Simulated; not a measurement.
Input (CCSD(T)/aug-cc-pV(D+d)Z): A basis named .json is the Basis Set Exchange file of that set.

Input:
```yaml
crystal:
  periodic: [false, false, false]
  atoms:
    - {symbol: B, position_ang: [-0.43661856, -0.76965890, -1.10615477]}
    - {symbol: H, position_ang: [0.34896007, -1.70157442, -1.19043560]}
    - {symbol: P, position_ang: [0.13753784, 0.31066680, 0.28713562]}
    - {symbol: H, position_ang: [-0.92010685, 1.04893702, 0.86718458]}
    - {symbol: H, position_ang: [0.69117203, -0.15907006, 1.54699049]}
basis:
  gaussian:
    orbitals: aug-cc-pV_D+d_Z.json
total_charge: -1
magnetization: {spin_polarized: false}
correlation: {method: ccsd_t, electrons: outside_noble_gas}
output: {forces: true}
```

Output:

```
WARN dft: RAYON_NUM_THREADS=1 ignored (pool sized by the plan → 1); use --threads N
Functional definition: HF
integrals: 0.07 GiB planned
804 factors; integrals over basis functions are off by at most 9.2e-4 eV
mean field: 0.17 GiB planned
mean field evaluation 1: about -9986.9946 eV, gradient 1.6e1 eV
mean field evaluation 2: about -9986.9949 eV, gradient 1.6e1 eV
mean field evaluation 4: about -9988.5213 eV, gradient 2.5e0 eV
mean field evaluation 8: about -9988.5973 eV, gradient 1.4e-1 eV
mean field evaluation 16: about -9988.5861 eV, gradient 7.8e-1 eV
mean field evaluation 32: about -9981.3804 eV, gradient 7.6e0 eV
mean field -9988.59783481 eV, -367.0741999146 hartree, gradient 2.3e-6 eV, S^2 0.000000; 1 other end points of the search recorded, 0 dependent functions left out; unrestricted orbitals would lower it
6 core orbitals not correlated
reference -9988.59783481 eV, -367.0741999146 hartree; 6, 6 occupied and 70, 70 virtual orbitals, 804 factors
densities: 0.30 GiB planned
second order -6.44868119 eV of doubles, -0.00000000 eV of singles
coupled cluster: 0.21 GiB planned
cycle   1  -7.16051932 eV  change   -7.1e-1 eV  update   8.9e-2
cycle   2  -7.44999585 eV  change   -2.9e-1 eV  update   3.3e-2
cycle   3  -7.51057064 eV  change   -6.1e-2 eV  update   1.9e-2
cycle   4  -7.51178682 eV  change   -1.2e-3 eV  update   8.8e-3
cycle   5  -7.50877307 eV  change    3.0e-3 eV  update   4.8e-3
cycle   6  -7.50873421 eV  change    3.9e-5 eV  update   2.3e-3
cycle   7  -7.50921527 eV  change   -4.8e-4 eV  update   1.1e-3
cycle   8  -7.50944220 eV  change   -2.3e-4 eV  update   6.2e-4
cycle   9  -7.50941751 eV  change    2.5e-5 eV  update   3.1e-4
cycle  10  -7.50930336 eV  change    1.1e-4 eV  update   1.7e-4
cycle  11  -7.50928134 eV  change    2.2e-5 eV  update   9.7e-5
cycle  12  -7.50932621 eV  change   -4.5e-5 eV  update   5.0e-5
cycle  13  -7.50934893 eV  change   -2.3e-5 eV  update   2.5e-5
cycle  14  -7.50935609 eV  change   -7.2e-6 eV  update   1.1e-5
cycle  15  -7.50935301 eV  change    3.1e-6 eV  update   5.5e-6
cycle  16  -7.50935099 eV  change    2.0e-6 eV  update   2.9e-6
cycle  17  -7.50935053 eV  change    4.6e-7 eV  update   1.7e-6
perturbative correction -0.33270799 eV, -0.0122267932 hartree
the calculation of the forces begins
mean field evaluation 64: about -9988.5978 eV, gradient 2.3e-6 eV
Total energy: -9996.43989334 eV, -367.3623902498 hartree
Atom 0 at    -0.436619    -0.769659    -1.106155 Å, force    -0.418882    -0.101504    -0.420377 eV/Å
Atom 1 at     0.348960    -1.701574    -1.190436 Å, force     0.262046    -0.299074    -0.049883 eV/Å
Atom 2 at     0.137538     0.310667     0.287136 Å, force     0.196650     0.350549     0.382452 eV/Å
Atom 3 at    -0.920107     1.048937     0.867185 Å, force    -0.115137     0.135235     0.034065 eV/Å
Atom 4 at     0.691172    -0.159070     1.546990 Å, force     0.075322    -0.085206     0.053742 eV/Å
Dipole moment:     0.450524     0.241348     0.967083 e Å
```
